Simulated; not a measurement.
Two structures of C₂H₇BClN, singlet, reached by relaxing down either side of one saddle point (PBE0-D4/def2-TZVP). Energies are electronic, without zero-point energy. Program: an electronic-structure code. Basis: def2-TZVPP and def2-QZVPP. Cores are frozen in the correlated methods. Extrapolation: Hartree–Fock as exp(−7.88 √X), correlation as X^−2.97. First:

```xyz
12
angstrom
B 0.6574 0.1483 -0.1215
C 1.1195 1.6150 -0.4151
N -0.6674 -0.1870 0.1283
C -1.2486 -1.4773 0.4134
H -1.3324 0.5703 0.1122
Cl 1.8930 -1.1436 -0.1081
H 1.8647 1.9363 0.3185
H 0.2977 2.3357 -0.4024
H 1.6088 1.6745 -1.3917
H -0.4669 -2.2345 0.4069
H -1.9968 -1.7497 -0.3368
H -1.7288 -1.4879 1.3963
```

Second:

| atom | x (Å) | y (Å) | z (Å) |
| --- | --- | --- | --- |
| B1 | 1.0358 | -1.3809 | 0.0580 |
| C2 | 0.7478 | 2.2493 | -0.4571 |
| N3 | -0.1681 | -1.5550 | 0.2640 |
| C4 | -1.5358 | -1.7507 | 0.4978 |
| H5 | 0.0533 | 1.4412 | -0.2288 |
| Cl6 | 2.6897 | -1.1401 | -0.2253 |
| H7 | 1.4978 | 2.3156 | 0.3308 |
| H8 | 0.2050 | 3.1919 | -0.5226 |
| H9 | 1.2399 | 2.0462 | -1.4080 |
| H10 | -1.7584 | -2.8061 | 0.6837 |
| H11 | -2.1335 | -1.4307 | -0.3617 |
| H12 | -1.8734 | -1.1806 | 1.3692 |

Question: Which bonds change from the first to the second?

Answer: C₂H₇BClN ([CH3][NH][B]([CH3])[Cl]) → CH₃BClN ([CH3][N][B][Cl]) + CH₄; bonds formed: C2–H5; bonds broken: B1–C2, N3–H5.

Question: Give the saddle point's structure and its height above each. (An estimate is asked for; the value comes from the calculation.)

Answer: The calculation gives: 83.91 kcal/mol above the first and 44.94 kcal/mol above the second (CCSD(T) at an estimated basis limit (MP2 extrapolated from triple and quadruple zeta, plus CCSD(T) − MP2 in triple zeta)).
| atom | x (Å) | y (Å) | z (Å) |
| --- | --- | --- | --- |
| B1 | 0.6469 | -0.1218 | -0.0767 |
| C2 | 0.8943 | 1.6616 | -0.3888 |
| N3 | -0.6338 | -0.3662 | 0.1504 |
| C4 | -1.3594 | -1.5636 | 0.4423 |
| H5 | -0.1627 | 1.0220 | -0.1325 |
| Cl6 | 2.2007 | -0.9580 | -0.1778 |
| H7 | 1.6119 | 1.8863 | 0.3964 |
| H8 | 0.1752 | 2.4947 | -0.4124 |
| H9 | 1.3504 | 1.6105 | -1.3745 |
| H10 | -0.7202 | -2.4550 | 0.4701 |
| H11 | -2.1398 | -1.7311 | -0.3070 |
| H12 | -1.8634 | -1.4794 | 1.4105 |

T1 diagnostic: at most 0.013.

Labels in which every atom is bracketed show which atoms are joined, not bond orders.

For scale, one of the runs: CCSD(T)/def2-TZVPP, 264 basis functions, launched by `dft run in.yaml --threads 8 --pin off --events-out ev --progress --plain --max-ram 19148MiB`. Time: 45 s of wall clock on 8 CPU threads of an Intel Xeon Platinum 8488C; the host was shared. Peak host memory: 6.6 GiB.
